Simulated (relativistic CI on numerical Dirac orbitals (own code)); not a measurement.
# Db55+: computed level list

Computed by Dirac-Coulomb-Breit CI, orbitals from a KLI potential per configuration, model QED (radiative potential, 1s self-energy scaled to tabulated hydrogen-like ionisation energies), unscaled Slater integrals (own radial code, finite nucleus).

CI space (outside the closed core [Ar] 3d10): 4s²4p⁶4d¹⁰4f⁴, 4s²4p⁶4d⁹4f⁵, 4s²4p⁶4d¹⁰4f³5s, 4s²4p⁵4d¹⁰4f⁵, 4s²4p⁶4d¹⁰4f³5p, 4s²4p⁶4d¹⁰4f²5s², 4s4p⁶4d¹⁰4f⁵, 4s²4p⁶4d⁹4f⁴5s, 4s²4p⁶4d¹⁰4f²5s5p, 4s²4p⁶4d¹⁰4f³5d, 4s²4p⁶4d⁹4f³5s², 4s²4p⁶4d¹⁰4f²5s5d, 4s²4p⁶4d¹⁰4f²5p², 4s²4p⁶4d¹⁰4f³5f, 4p⁶4d¹⁰4f⁶, 4s²4p⁶4d¹⁰4f²5p5d, 4s²4p⁶4d¹⁰4f³5g, 4s²4p⁶4d¹⁰4f³6s, 4s²4p⁵4d¹⁰4f³5s², 4s²4p⁶4d¹⁰4f³6d. Levels of other configurations are missing.

| No. | Configuration | Term | J | E (cm⁻¹) | % | jj configuration (%) |
| --- | --- | --- | --- | --- | --- | --- |
| 41 | 4s²4p⁶4d¹⁰4f⁴ | ¹I | 6 | 566225 | 34 | 4f5/2^2 4f7/2^2 (93) |
| 42 | 4s²4p⁶4d¹⁰4f⁴ | ¹N | 10 | 576993 | 56 | 4f5/2^2 4f7/2^2 (97) |
| 43 | 4s²4p⁶4d¹⁰4f⁴ | ³H | 4 | 591557 | 39 | 4f5/2^2 4f7/2^2 (99) |
| 44 | 4s²4p⁶4d¹⁰4f⁴ | ³H | 5 | 598438 | 28 | 4f5/2^2 4f7/2^2 (90) |
| 45 | 4s²4p⁶4d¹⁰4f⁴ | ³K | 6 | 599461 | 40 | 4f5/2^2 4f7/2^2 (95) |
| 46 | 4s²4p⁶4d¹⁰4f⁴ | ³H | 5 | 612932 | 33 | 4f5/2^2 4f7/2^2 (88) |
| 47 | 4s²4p⁶4d¹⁰4f⁴ | ⁵D | 2 | 614937 | 49 | 4f5/2^2 4f7/2^2 (94) |
| 48 | 4s²4p⁶4d¹⁰4f⁴ | ³G | 4 | 617385 | 52 | 4f5/2^2 4f7/2^2 (96) |
| 49 | 4s²4p⁶4d¹⁰4f⁴ | ³G | 3 | 620407 | 47 | 4f5/2^2 4f7/2^2 (91) |
| 50 | 4s²4p⁶4d¹⁰4f⁴ | ⁵D | 3 | 622353 | 39 | 4f5/2^2 4f7/2^2 (94) |
| 51 | 4s²4p⁶4d¹⁰4f⁴ | ¹L | 8 | 626456 | 53 | 4f5/2^2 4f7/2^2 (99) |
| 52 | 4s²4p⁶4d¹⁰4f⁴ | ⁵D | 0 | 638052 | 57 | 4f5/2^2 4f7/2^2 (95) |
| 53 | 4s²4p⁶4d¹⁰4f⁴ | ³K | 7 | 639660 | 56 | 4f5/2^2 4f7/2^2 (98) |
| 54 | 4s²4p⁶4d¹⁰4f⁴ | ³H | 5 | 666506 | 43 | 4f5/2^2 4f7/2^2 (90) |
| 55 | 4s²4p⁶4d¹⁰4f⁴ | ¹I | 6 | 670622 | 46 | 4f5/2^2 4f7/2^2 (95) |
| 56 | 4s²4p⁶4d¹⁰4f⁴ | ³G | 3 | 670911 | 34 | 4f5/2^2 4f7/2^2 (93) |
| 57 | 4s²4p⁶4d¹⁰4f⁴ | ³G | 4 | 679681 | 32 | 4f5/2^2 4f7/2^2 (93) |
| 58 | 4s²4p⁶4d¹⁰4f⁴ | ³P | 2 | 685708 | 35 | 4f5/2^2 4f7/2^2 (91) |
| 59 | 4s²4p⁶4d¹⁰4f⁴ | ³P | 1 | 698880 | 48 | 4f5/2^2 4f7/2^2 (92) |
| 60 | 4s²4p⁶4d¹⁰4f⁴ | ³K | 7 | 706433 | 47 | 4f5/2 4f7/2^3 (96) |
| 61 | 4s²4p⁶4d¹⁰4f⁴ | ⁵I | 8 | 723778 | 46 | 4f5/2 4f7/2^3 (94) |
| 62 | 4s²4p⁶4d¹⁰4f⁴ | ³H | 4 | 728578 | 34 | 4f5/2^2 4f7/2^2 (75) |
| 63 | 4s²4p⁶4d¹⁰4f⁴ | ³F | 2 | 743638 | 47 | 4f5/2^2 4f7/2^2 (69) |
| 64 | 4s²4p⁶4d¹⁰4f⁴ | ³H | 6 | 753851 | 58 | 4f5/2^2 4f7/2^2 (59) |
| 65 | 4s²4p⁶4d¹⁰4f⁴ | ³L | 9 | 766508 | 73 | 4f5/2 4f7/2^3 (100) |
| 66 | 4s²4p⁶4d¹⁰4f⁴ | ³G | 4 | 770629 | 33 | 4f5/2 4f7/2^3 (77) |
| 67 | 4s²4p⁶4d¹⁰4f⁴ | ³I | 5 | 772262 | 24 | 4f5/2 4f7/2^3 (95) |
| 68 | 4s²4p⁶4d¹⁰4f⁴ | ³D | 1 | 774519 | 56 | 4f5/2 4f7/2^3 (99) |
| 69 | 4s²4p⁶4d¹⁰4f⁴ | ³F | 3 | 777309 | 40 | 4f5/2 4f7/2^3 (98) |
| 70 | 4s²4p⁶4d¹⁰4f⁴ | ³F | 2 | 785536 | 38 | 4f5/2 4f7/2^3 (76) |
| 71 | 4s²4p⁶4d¹⁰4f⁴ | ³H | 6 | 790813 | 69 | 4f5/2 4f7/2^3 (59) |
| 72 | 4s²4p⁶4d¹⁰4f⁴ | ¹G | 4 | 795302 | 31 | 4f5/2^2 4f7/2^2 (67) |
| 73 | 4s²4p⁶4d¹⁰4f⁴ | ³I | 7 | 801637 | 51 | 4f5/2 4f7/2^3 (98) |
| 74 | 4s²4p⁶4d¹⁰4f⁴ | ³M | 10 | 806622 | 56 | 4f5/2 4f7/2^3 (97) |
| 75 | 4s²4p⁶4d¹⁰4f⁴ | ¹G | 4 | 818878 | 47 | 4f5/2 4f7/2^3 (93) |
| 76 | 4s²4p⁶4d¹⁰4f⁴ | ³H | 5 | 829294 | 34 | 4f5/2 4f7/2^3 (91) |
| 77 | 4s²4p⁶4d¹⁰4f⁴ | ³G | 3 | 831223 | 41 | 4f5/2 4f7/2^3 (94) |
| 78 | 4s²4p⁶4d¹⁰4f⁴ | ³H | 6 | 833701 | 30 | 4f5/2 4f7/2^3 (96) |
| 79 | 4s²4p⁶4d¹⁰4f⁴ | ¹D | 2 | 836594 | 51 | 4f5/2 4f7/2^3 (86) |
| 80 | 4s²4p⁶4d¹⁰4f⁴ | ³G | 5 | 839650 | 51 | 4f5/2 4f7/2^3 (92) |
| 81 | 4s²4p⁶4d¹⁰4f⁴ | ¹I | 6 | 842529 | 37 | 4f5/2 4f7/2^3 (88) |
| 82 | 4s²4p⁶4d¹⁰4f⁴ | ¹G | 4 | 852125 | 31 | 4f5/2 4f7/2^3 (87) |
| 83 | 4s²4p⁶4d¹⁰4f⁴ | ³F | 3 | 859432 | 40 | 4f5/2 4f7/2^3 (95) |
| 84 | 4s²4p⁶4d¹⁰4f⁴ | ³K | 8 | 866894 | 50 | 4f5/2 4f7/2^3 (98) |
| 85 | 4s²4p⁶4d¹⁰4f⁴ | ¹D | 2 | 883800 | 36 | 4f5/2^2 4f7/2^2 (65) |

Energies count from the lowest computed level. Filled j subshells are mostly left out of the jj labels.

The mean weight of the leading LS term, summed over parents, in these 45 levels is 44 %, and that of the leading jj configuration (from the same eigenvectors) 90 %, so jj coupling describes them better and the LS labels are nominal.

At this charge energies of transitions that change n are usually good to better than 1 %, and those within a shell (Δn = 0) to a few per cent.

LS names give the leading component of a level, which can be under half, so a name can repeat, a term be missing and a line seem to break the LS rules.

Run time: the run behind this needed 12 s (wall time) on one thread (processor not recorded).
